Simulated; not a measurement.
Reactions of C₂H₇ClO₂Sn (`C[O][SnH]([Cl])[O]C`).

Computed with an electronic-structure code on PBE0-D4/def2-TZVP structures; ΔE is electronic, products minus reactants. CCSD(T)/CBS adds triple-zeta CCSD(T) − MP2 to the extrapolated MP2 energy (def2 sets, frozen cores). This one scheme is used for every species, atoms too. Open shells (•) are unrestricted, without spin–orbit coupling. Spin–orbit coupling would lower the free atoms: a little for C, Cl, O; strongly for Sn. def2 core potentials past Kr. Bonds to Sn are less sure, by a few kJ/mol each and by 10 to 20 or more in all where they break to atoms, as the def2 sets lack core-valence functions. Each species was taken in one conformer, which may not be the lowest.

Order these by ΔE at CCSD(T)/CBS, lowest first. (Estimate.)
A. `C[O][SnH]([Cl])[O]C` → `[CH2]` (triplet) + `C[O][SnH]([OH])[Cl]`
B. `C[O][SnH]([Cl])[O]C` + `OBS` → `COBS` + `C[O][SnH]([OH])[Cl]`
C. `C[O][SnH]([Cl])[O]C` → 2 C• + Cl• + 7 H• + 2 O• + Sn•
D. `C[O][SnH]([Cl])[O]C` + H–F → `C[O][SnH]([F])[Cl]` + CH₃OH
E. `C[O][SnH]([Cl])[O]C` + H₂S → `C[O][SnH]([SH])[Cl]` + CH₃OH
F. `C[O][SnH]([Cl])[O]C` + CH₃NH₂ → `C[NH][SnH]([Cl])[O]C` + CH₃OH
G. `C[O][SnH]([Cl])[O]C` → `C[O][Sn][O]C` + HCl
H. `C[O][SnH]([Cl])[O]C` + HCl → `C[O][SnH]([Cl])[Cl]` + CH₃OH

H (-64.9 kJ/mol), E (-39.3 kJ/mol), D (-27.7 kJ/mol), B (-6.7 kJ/mol), F (+23.3 kJ/mol), G (+58.7 kJ/mol), A (+378.3 kJ/mol), C (+4571.1 kJ/mol).

Largest T1 diagnostic: 0.017, for `C[O][Sn][O]C`.

Wall times of runs on species here (2 to 14 atoms): PBE0-D4/def2-TZVP relaxation (15 runs), 0.6 to 42 s each on 2 to 4 threads, plus one NVIDIA H100 GPU for 3 of the runs; PBE0-D4/def2-TZVP vibrational analysis (12 runs), 1.2 s to 3.1 min each on 2 to 4 threads. They ran on various AMD EPYC and Arm Neoverse processors (where recorded). Some hosts and some GPUs were shared, so the times are rough. The program was a development build.
